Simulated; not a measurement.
Bk+, configuration [Rn] 5f9 7s1 (the NIST ground configuration).

Calculated with a radial shooting solver on a logarithmic mesh with Libxc functionals: Dirac Kohn-Sham, PBEsol, spin-unpolarised, spherical densities, point nucleus; open shells fill j = l - 1/2 first.

Energy parts (eV):
| part | energy |
|---|---|
| total | -876786.74 |
| kinetic | 1111850.53 |
| electron-nucleus | -2298367.20 |
| Hartree | 323917.18 |
| exchange-correlation | -14187.26 |

Orbitals (lengths in bohr, moments of r in powers of bohr; <r^-3> diverges for s and p1/2):
1s1/2: occ. 2; eigenvalue (eV) -131974.4; <1/r> 136.1; <r> 0.01257
2s1/2: occ. 2; eigenvalue (eV) -25158.19; <1/r> 34.80; <r> 0.05194
2p1/2: occ. 2; eigenvalue (eV) -24290.11; <1/r> 34.63; <r> 0.04176
2p3/2: occ. 4; eigenvalue (eV) -19290.11; <1/r> 24.23; <r^-3> 42890; <r> 0.05271
3s1/2: occ. 2; eigenvalue (eV) -6459.864; <1/r> 12.56; <r> 0.1356
3p1/2: occ. 2; eigenvalue (eV) -6067.177; <1/r> 12.43; <r> 0.1271
3p3/2: occ. 4; eigenvalue (eV) -4898.981; <1/r> 9.675; <r^-3> 10890; <r> 0.1467
3d3/2: occ. 4; eigenvalue (eV) -4294.173; <1/r> 9.580; <r^-3> 1949; <r> 0.1261
3d5/2: occ. 6; eigenvalue (eV) -4064.916; <1/r> 9.057; <r^-3> 1451; <r> 0.1318
4s1/2: occ. 2; eigenvalue (eV) -1699.077; <1/r> 5.385; <r> 0.2934
4p1/2: occ. 2; eigenvalue (eV) -1519.857; <1/r> 5.265; <r> 0.2909
4p3/2: occ. 4; eigenvalue (eV) -1207.104; <1/r> 4.317; <r^-3> 2958; <r> 0.3289
4d3/2: occ. 4; eigenvalue (eV) -927.1622; <1/r> 4.143; <r^-3> 502.9; <r> 0.3235
4d5/2: occ. 6; eigenvalue (eV) -870.8388; <1/r> 3.959; <r^-3> 363.7; <r> 0.3345
4f5/2: occ. 6; eigenvalue (eV) -501.9795; <1/r> 3.712; <r^-3> 92.79; <r> 0.3190
4f7/2: occ. 8; eigenvalue (eV) -486.6551; <1/r> 3.643; <r^-3> 86.20; <r> 0.3243
5s1/2: occ. 2; eigenvalue (eV) -389.7023; <1/r> 2.427; <r> 0.6013
5p1/2: occ. 2; eigenvalue (eV) -317.4506; <1/r> 2.312; <r> 0.6218
5p3/2: occ. 4; eigenvalue (eV) -238.6529; <1/r> 1.952; <r^-3> 741.2; <r> 0.7025
5d3/2: occ. 4; eigenvalue (eV) -133.8429; <1/r> 1.731; <r^-3> 106.6; <r> 0.7746
5d5/2: occ. 6; eigenvalue (eV) -122.1481; <1/r> 1.658; <r^-3> 75.66; <r> 0.8027
5f5/2: occ. 6; eigenvalue (eV) -10.5712; <1/r> 1.110; <r^-3> 9.317; <r> 1.223
5f7/2: occ. 3; eigenvalue (eV) -9.1232; <1/r> 1.071; <r^-3> 8.291; <r> 1.274
6s1/2: occ. 2; eigenvalue (eV) -60.6102; <1/r> 1.008; <r> 1.332
6p1/2: occ. 2; eigenvalue (eV) -39.5740; <1/r> 0.8892; <r> 1.492
6p3/2: occ. 4; eigenvalue (eV) -27.4529; <1/r> 0.7314; <r^-3> 105.7; <r> 1.763
7s1/2: occ. 1; eigenvalue (eV) -9.2404; <1/r> 0.3469; <r> 3.612

The highest occupied level is 5f7/2 at -9.123 eV. For comparison, the ionisation energy in NIST's Atomic Spectra Database is 11.9 eV (semi-empirical). In exact Kohn-Sham theory the highest level is minus the ionisation energy, but local and semilocal functionals leave it too shallow, through self-interaction and a potential that decays too fast; potentials with the right tail come closer. The density falls to 0.001 e/bohr^3 at r = 4.46 bohr.

Beside tabulated values, note that spin-unpolarised runs miss the spin-polarisation part of the exchange energy of open shells.

Timing: the run behind this took 0.26 s of wall time on one thread (processor not recorded).
